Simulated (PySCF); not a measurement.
# Basis-set dependence of excited states

Compound: metadifluorobenzene, C6H4F2.
InChI=1S/C6H4F2/c7-5-2-1-3-6(8)4-5/h1-4H

TDDFT with PBE0 (PySCF), vertical singlets, core orbitals frozen in the response, spherical d and f functions. Isolated species at its PBE0-D3(BJ)/def2-SVP geometry, gas phase.

```csv
basis,functions,diffuse,S1 (eV),S2 (eV),S3 (eV),S4 (eV),S5 (eV),LUMO (eV),α (au)
6-31G*,120,no,5.54,6.39,7.32,7.43,7.88,-0.21,55.5
def2-SVP,132,no,5.49,6.33,7.25,7.37,7.69,-0.55,58.0
6-31+G*,152,yes,5.44,6.21,6.69,7.01,7.02,-0.66,65.3
def2-SVPD,198,yes,5.41,6.20,7.06,7.17,7.20,-0.74,67.7
aug-cc-pVDZ,220,yes,5.37,6.13,6.35,6.73,6.77,-0.72,69.2
def2-TZVP,272,no,5.41,6.18,7.05,7.17,7.37,-0.65,65.7
```

Problem. Compare the sets with the largest diffuse one.

Solution. States are compared by their number. Against the largest diffuse basis here (aug-cc-pVDZ, itself not a converged limit), sets without diffuse functions differ by up to 0.17 eV in S1 and 1.11 eV in S5; the smaller diffuse sets differ by up to 0.07 and 0.43 eV. State by state, the largest deviation of a set without diffuse functions is S1 0.17, S2 0.25, S3 0.96, S4 0.69, S5 1.11 eV. The same number needn't mean the same state in each row. Against aug-cc-pVDZ the polarisability deviates by -20% in 6-31G*, -16% in def2-SVP, -6% in 6-31+G*, -2% in def2-SVPD, -5% in def2-TZVP. A single + in a Pople set puts diffuse functions on heavy atoms only.

Wall time of the runs with 12 atoms in the input: TDDFT PBE0/6-31G*, 17 s; TDDFT PBE0/def2-SVP, 19 s; TDDFT PBE0/6-31+G*, 26 s; TDDFT PBE0/aug-cc-pVDZ, 49 s; TDDFT PBE0/def2-TZVP, 62 s; TDDFT PBE0/def2-SVPD, 78 s. They ran on one thread (processor not recorded). This isn't a like-for-like benchmark.
